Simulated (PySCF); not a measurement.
CH4OZn, charge +2, singlet, at a GFN2-xTB geometry of the parent state (such geometries of metal compounds can be far from the true shape) (a state made from the parent by changing its charge); DF-R2SCAN/cc-pVDZ (PySCF).

The PySCF input:
```python
from pyscf import gto, scf, dft

mol = gto.Mole()
mol.atom = '''
    Zn   -0.017256    0.014696    0.176109
    C    -0.169991    1.585298   -1.038686
    H    -0.894382    2.312936   -0.697578
    H    -0.478570    1.232777   -2.016775
    H     0.783222    2.088236   -1.145615
    O     0.232777   -1.667910    0.450131
    H     0.265150   -2.243340    1.207772
'''
mol.basis = 'cc-pvdz'
mol.charge = 2
mol.spin = 0
mol.verbose = 4
mol.build()

mf = dft.RKS(mol)
mf.xc = 'r2scan'
mf = mf.density_fit(auxbasis='def2-universal-jkfit')
mf.kernel()
```

What does PySCF print? Leave out banner, timings and long lists.


```
PySCF version 2.14.0

[INPUT] verbose = 4
[INPUT] num. atoms = 7
[INPUT] num. electrons = 46
[INPUT] charge = 2
[INPUT] spin (= nelec alpha-beta = 2S) = 0
[INPUT] symmetry False subgroup None
[INPUT] Mole.unit = angstrom
[INPUT] Symbol           X                Y                Z      unit          X                Y                Z       unit  Magmom
[INPUT]  1 Zn    -0.017256000000   0.014696000000   0.176109000000 AA   -0.032609114005   0.027771415127   0.332797778071 Bohr   0.0
[INPUT]  2 C     -0.169991000000   1.585298000000  -1.038686000000 AA   -0.321236433641   2.995779045821  -1.962832069420 Bohr   0.0
[INPUT]  3 H     -0.894382000000   2.312936000000  -0.697578000000 AA   -1.690137030741   4.370815583647  -1.318231370522 Bohr   0.0
[INPUT]  4 H     -0.478570000000   1.232777000000  -2.016775000000 AA   -0.904366231433   2.329610902663  -3.811152404870 Bohr   0.0
[INPUT]  5 H      0.783222000000   2.088236000000  -1.145615000000 AA    1.480075074734   3.946194123457  -2.164898594194 Bohr   0.0
[INPUT]  6 O      0.232777000000  -1.667910000000   0.450131000000 AA    0.439884778098  -3.151893100423   0.850624310177 Bohr   0.0
[INPUT]  7 H      0.265150000000  -2.243340000000   1.207772000000 AA    0.501060881928  -4.239298204282   2.282358300918 Bohr   0.0

nuclear repulsion = 171.680058475318
number of shells = 29
number of NR pGTOs = 202
number of NR cGTOs = 91
basis = cc-pvdz
ecp = {}

******** <class 'pyscf.df.df_jk.DFRKS'> ********
method = DFRKS
initial guess = minao
damping factor = 0
level_shift factor = 0
DIIS = <class 'pyscf.scf.diis.CDIIS'>
diis_start_cycle = 1
diis_space = 8
diis_damp = 0
SCF conv_tol = 1e-09
SCF conv_tol_grad = None
SCF max_cycles = 50
direct_scf = False
XC library pyscf.dft.libxc version 7.1.2
    S. Lehtola, C. Steigemann, M. J. T. Oliveira, and M. A. L. Marques,  SoftwareX 7, 1–5 (2018)
XC functionals = r2scan
    J. W. Furness, A. D. Kaplan, J. Ning, J. P. Perdew, and J. Sun,  J. Phys. Chem. Lett. 11, 8208–8215 (2020)
    J. W. Furness, A. D. Kaplan, J. Ning, J. P. Perdew, and J. Sun,  J. Phys. Chem. Lett. 11, 9248–9248 (2020)
    J. W. Furness, A. D. Kaplan, J. Ning, J. P. Perdew, and J. Sun,  J. Phys. Chem. Lett. 11, 8208–8215 (2020)
    J. W. Furness, A. D. Kaplan, J. Ning, J. P. Perdew, and J. Sun,  J. Phys. Chem. Lett. 11, 9248–9248 (2020)
radial grids:
    Treutler-Ahlrichs [JCP 102, 346 (1995); DOI:10.1063/1.469408] (M4) radial grids

becke partition: Becke, JCP 88, 2547 (1988); DOI:10.1063/1.454033
pruning grids: <function nwchem_prune>
grids dens level: 3
symmetrized grids: False
atomic radii adjust function: <function treutler_atomic_radii_adjust>
small_rho_cutoff = 0
Set gradient conv threshold to 3.16228e-05
Initial guess from minao.
tot grids = 88072
init E= -1894.72836983044
  HOMO = -0.32329059191566  LUMO = -0.297993061780982  gap/eV = 0.68838
cycle= 1 E= -1892.97653194359  delta_E= 1.75  |g|= 2.78  |ddm|= 2.97
  HOMO = -0.752945740509482  LUMO = -0.719926364568569  gap/eV = 0.89850
cycle= 2 E= -1886.5800099552  delta_E=  6.4  |g|= 6.54  |ddm|=  8.4
  HOMO = -0.749373687030431  LUMO = -0.744728439037731  gap/eV = 0.12640
cycle= 3 E= -1892.63487953927  delta_E= -6.05  |g|= 2.35  |ddm|= 7.33
  HOMO = -0.637092290298246  LUMO = -0.608964914404494  gap/eV = 0.76538
cycle= 4 E= -1892.57840432288  delta_E= 0.0565  |g|= 2.21  |ddm|= 2.67
  HOMO = -0.773039055482195  LUMO = -0.756476830389667  gap/eV = 0.45068
cycle= 5 E= -1893.53667885929  delta_E= -0.958  |g|= 1.06  |ddm|= 1.17
  HOMO = -0.786250748234339  LUMO = -0.736838519847374  gap/eV = 1.34458
cycle= 6 E= -1893.7062947502  delta_E= -0.17  |g|= 1.07  |ddm|=  1.9
  HOMO = -0.801586646751771  LUMO = -0.756253261927763  gap/eV = 1.23358
cycle= 7 E= -1893.78136356764  delta_E= -0.0751  |g|= 0.881  |ddm|= 0.265
  HOMO = -0.78496753884861  LUMO = -0.770543876272589  gap/eV = 0.39249
cycle= 8 E= -1893.53480315489  delta_E= 0.247  |g|= 1.03  |ddm|= 1.85
  HOMO = -0.787637840953688  LUMO = -0.775132846701576  gap/eV = 0.34028
cycle= 9 E= -1893.55878090456  delta_E= -0.024  |g|= 0.993  |ddm|= 0.0544

WARN: HOMO -0.783067728967334 == LUMO -0.782427730179191

cycle= 10 E= -1893.93981570304  delta_E= -0.381  |g|= 0.612  |ddm|= 1.76
  HOMO = -0.781372044107574  LUMO = -0.769427500657631  gap/eV = 0.32503
cycle= 11 E= -1893.51968759614  delta_E= 0.42  |g|= 1.05  |ddm|= 1.76
  HOMO = -0.77484525177852  LUMO = -0.761718074267241  gap/eV = 0.35721
cycle= 12 E= -1893.4928147478  delta_E= 0.0269  |g|=  1.1  |ddm|= 0.0995
  HOMO = -0.777374859142765  LUMO = -0.764367118393072  gap/eV = 0.35396
cycle= 13 E= -1893.5007264343  delta_E= -0.00791  |g|= 1.09  |ddm|= 0.0216
  HOMO = -0.771102077680042  LUMO = -0.757776377343521  gap/eV = 0.36261
cycle= 14 E= -1893.47794264417  delta_E= 0.0228  |g|= 1.13  |ddm|= 0.107
  HOMO = -0.808318137482773  LUMO = -0.786978531777191  gap/eV = 0.58068
cycle= 15 E= -1893.85487878298  delta_E= -0.377  |g|= 0.706  |ddm|= 1.83
  HOMO = -0.800694156687419  LUMO = -0.787218078144148  gap/eV = 0.36670
cycle= 16 E= -1893.86598211523  delta_E= -0.0111  |g|= 0.677  |ddm|= 0.0468
  HOMO = -0.785220268306415  LUMO = -0.771272645138223  gap/eV = 0.37953
cycle= 17 E= -1893.52955167675  delta_E= 0.336  |g|= 1.06  |ddm|= 1.84
  HOMO = -0.775355758664327  LUMO = -0.760793406709316  gap/eV = 0.39626
cycle= 18 E= -1893.502816003  delta_E= 0.0267  |g|=  1.1  |ddm|= 0.0634
  HOMO = -0.780721103070253  LUMO = -0.765712644343905  gap/eV = 0.40840
cycle= 19 E= -1893.52776333368  delta_E= -0.0249  |g|= 1.05  |ddm|= 0.0619
  HOMO = -0.786857507453145  LUMO = -0.772241118404837  gap/eV = 0.39773
cycle= 20 E= -1893.54281196908  delta_E= -0.015  |g|= 1.03  |ddm|= 0.0359
  HOMO = -0.789325135818025  LUMO = -0.775014718736017  gap/eV = 0.38941
cycle= 21 E= -1893.54997200217  delta_E= -0.00716  |g|= 1.02  |ddm|= 0.0164
  HOMO = -0.788966522785774  LUMO = -0.775004270116946  gap/eV = 0.37993
cycle= 22 E= -1893.55255102304  delta_E= -0.00258  |g|= 1.02  |ddm|= 0.0221
  HOMO = -0.790660837425136  LUMO = -0.777294074098808  gap/eV = 0.36373
cycle= 23 E= -1893.55801647062  delta_E= -0.00547  |g|= 1.01  |ddm|= 0.0278
  HOMO = -0.792324163959726  LUMO = -0.77968557388587  gap/eV = 0.34391
cycle= 24 E= -1893.86202062849  delta_E= -0.304  |g|= 0.686  |ddm|= 1.85
  HOMO = -0.792971180514217  LUMO = -0.782492574143254  gap/eV = 0.28514
cycle= 25 E= -1893.86664578829  delta_E= -0.00463  |g|= 0.675  |ddm|= 0.0336
  HOMO = -0.788025841261857  LUMO = -0.781799797959212  gap/eV = 0.16942
cycle= 26 E= -1893.87588493414  delta_E= -0.00924  |g|= 0.654  |ddm|= 0.0581
  HOMO = -0.788774459105449  LUMO = -0.786071334553115  gap/eV = 0.07356
cycle= 27 E= -1893.87539835998  delta_E= 0.000487  |g|= 0.656  |ddm|= 0.0456
  HOMO = -0.787478535197883  LUMO = -0.785621515606694  gap/eV = 0.05053
cycle= 28 E= -1893.88078623954  delta_E= -0.00539  |g|= 0.645  |ddm|= 0.0463
  HOMO = -0.789011339593522  LUMO = -0.778124311342788  gap/eV = 0.29625
cycle= 29 E= -1893.568500885  delta_E= 0.312  |g|= 0.998  |ddm|= 1.84
  HOMO = -0.783974631742659  LUMO = -0.769970628688157  gap/eV = 0.38107
cycle= 30 E= -1893.5392740824  delta_E= 0.0292  |g|= 1.04  |ddm|= 0.0954
  HOMO = -0.783925287916919  LUMO = -0.769994896084588  gap/eV = 0.37907
cycle= 31 E= -1893.53958017108  delta_E= -0.000306  |g|= 1.04  |ddm|= 0.0372
  HOMO = -0.788585336163712  LUMO = -0.777665855053868  gap/eV = 0.29713
cycle= 32 E= -1893.56850719131  delta_E= -0.0289  |g|= 0.999  |ddm|= 0.0781
  HOMO = -0.788697597835079  LUMO = -0.787269347137892  gap/eV = 0.03886
cycle= 33 E= -1893.5844202312  delta_E= -0.0159  |g|= 0.978  |ddm|= 0.0621
  HOMO = -0.788721066908824  LUMO = -0.786770020228277  gap/eV = 0.05309
cycle= 34 E= -1893.87654967279  delta_E= -0.292  |g|= 0.656  |ddm|= 1.85
  HOMO = -0.789080215558854  LUMO = -0.783341727080984  gap/eV = 0.15615
cycle= 35 E= -1893.57361188492  delta_E= 0.303  |g|= 0.988  |ddm|= 1.85
  HOMO = -0.790818555118615  LUMO = -0.785749774548897  gap/eV = 0.13793
cycle= 36 E= -1893.8741881645  delta_E= -0.301  |g|= 0.66  |ddm|= 1.84
  HOMO = -0.791185930449801  LUMO = -0.785571424202298  gap/eV = 0.15278
cycle= 37 E= -1893.87281527059  delta_E= 0.00137  |g|= 0.663  |ddm|= 0.0148
  HOMO = -0.789687825483989  LUMO = -0.780504090088259  gap/eV = 0.24990
cycle= 38 E= -1893.5667046392  delta_E= 0.306  |g|= 0.997  |ddm|= 1.84
  HOMO = -0.79086058313525  LUMO = -0.782488581759332  gap/eV = 0.22781
cycle= 39 E= -1893.56831084863  delta_E= -0.00161  |g|= 0.997  |ddm|= 0.059
  HOMO = -0.785586852862541  LUMO = -0.771189932815255  gap/eV = 0.39176
cycle= 40 E= -1893.54957773995  delta_E= 0.0187  |g|= 1.02  |ddm|= 0.0552
  HOMO = -0.785044353114949  LUMO = -0.77027522551892  gap/eV = 0.40189
cycle= 41 E= -1893.54695078697  delta_E= 0.00263  |g|= 1.03  |ddm|= 0.0315
  HOMO = -0.784089449055426  LUMO = -0.769214362624172  gap/eV = 0.40477
cycle= 42 E= -1893.54628485304  delta_E= 0.000666  |g|= 1.03  |ddm|= 0.0205
  HOMO = -0.785550999801384  LUMO = -0.776060718240048  gap/eV = 0.25824
cycle= 43 E= -1893.5692030451  delta_E= -0.0229  |g|= 0.995  |ddm|= 0.0831
  HOMO = -0.788865556784323  LUMO = -0.783078184909675  gap/eV = 0.15748
cycle= 44 E= -1893.57469076731  delta_E= -0.00549  |g|= 0.984  |ddm|= 0.0954

WARN: HOMO -0.787897422835787 == LUMO -0.786899218804528

cycle= 45 E= -1893.58431245042  delta_E= -0.00962  |g|= 0.972  |ddm|= 0.0538
  HOMO = -0.661905662091216  LUMO = -0.657994673766437  gap/eV = 0.10642
cycle= 46 E= -1893.10655100203  delta_E= 0.478  |g|= 1.91  |ddm|= 2.21
  HOMO = -0.753733096490945  LUMO = -0.713514789695737  gap/eV = 1.09440
cycle= 47 E= -1893.64693186481  delta_E= -0.54  |g|= 1.16  |ddm|= 0.936
  HOMO = -0.81639543490187  LUMO = -0.761493334605108  gap/eV = 1.49396
cycle= 48 E= -1893.79913529249  delta_E= -0.152  |g|= 0.845  |ddm|= 0.421
  HOMO = -0.748450929956563  LUMO = -0.732636327861534  gap/eV = 0.43034
cycle= 49 E= -1893.44451439194  delta_E= 0.355  |g|= 1.18  |ddm|= 1.87
  HOMO = -0.733457103505167  LUMO = -0.716687547723099  gap/eV = 0.45632
cycle= 50 E= -1893.40756618035  delta_E= 0.0369  |g|= 1.24  |ddm|= 0.0945
SCF not converged.
SCF energy = -1893.40756618035
```

The run did not converge; its last values are not results.
